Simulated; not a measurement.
Reactions of C2H6BFO (`CBC(O)F`).

Program: an electronic-structure code. Geometries: PBE0-D4/def2-TZVP. ΔE: electronic, gas phase. CCSD(T)/CBS is the MP2 limit (def2-TZVPP, def2-QZVPP) plus CCSD(T) − MP2 in def2-TZVPP, frozen cores. This one scheme is used for every species. DFT in def2-TZVPP. One conformer a species, not always the lowest. Close contacts that the SMILES don't draw, and that count in the energies: Cl···B 2.39 Å in `CBC(F)Cl`.

```json
{"reaction": "`CBC(O)F` + `N[SiH3]` → `CBN[SiH3]` + `OCF`", "CCSD(T)/CBS(def2) (kJ/mol)": "-150"}
{"reaction": "`CBC(O)F` + `[SiH3]S` → `OC(F)S[SiH3]` + `BC`", "CCSD(T)/CBS(def2) (kJ/mol)": "30"}
{"reaction": "`CBC(O)F` + H₂ → `CBCO` + H–F", "CCSD(T)/CBS(def2) (kJ/mol)": "?"}
{"reaction": "`CBC(O)F` + `CCO` → `CCOC(O)F` + `BC`", "CCSD(T)/CBS(def2) (kJ/mol)": "?"}
{"reaction": "`CBC(O)F` + `BS[SiH3]` → `BS[SiH2]BC` + `OCF`", "CCSD(T)/CBS(def2) (kJ/mol)": "1"}
{"reaction": "`CBC(O)F` + `F[CH2][AlH2]` → `CB[CH](F)[AlH2]` + `OCF`", "CCSD(T)/CBS(def2) (kJ/mol)": "-50"}
{"reaction": "`CBC(O)F` + H₂ → `CBCF` + H₂O", "CCSD(T)/CBS(def2) (kJ/mol)": "-85"}
{"reaction": "`CBC(O)F` + HCl → `CBC(F)Cl` + H₂O", "CCSD(T)/CBS(def2) (kJ/mol)": "?"}
{"reaction": "`CBC(O)F` → `[CH]F` + `CBO`", "CCSD(T)/CBS(def2) (kJ/mol)": "193"}
{"reaction": "`CBC(O)F` + HCl → `OC(F)BCl` + CH₄", "CCSD(T)/CBS(def2) (kJ/mol)": "-94"}
```

Q: Fill in the missing values. (An estimate is asked.)

A: Computed: `CBC(O)F` + H₂ → `CBCO` + H–F: -82.1 kJ/mol; `CBC(O)F` + `CCO` → `CCOC(O)F` + `BC`: +6.7 kJ/mol; `CBC(O)F` + HCl → `CBC(F)Cl` + H₂O: -18.8 kJ/mol.

Largest T1 diagnostic: 0.018, for `[CH]F`.

Wall-clock times of runs on species here (2 to 13 atoms): PBE0-D4/def2-TZVPP single point (24 runs), 0.05 to 6.5 s each on 2 to 4 threads, plus one NVIDIA H100 GPU for one of the runs; PBE0-D4/def2-TZVP vibrational analysis (19 runs), 0.15 s to 2.7 min each on 2 to 4 threads. They ran on various AMD EPYC, Arm Neoverse and Intel Xeon processors (where recorded). Some hosts and some GPUs were shared, so the times are rough. The program was a development build.
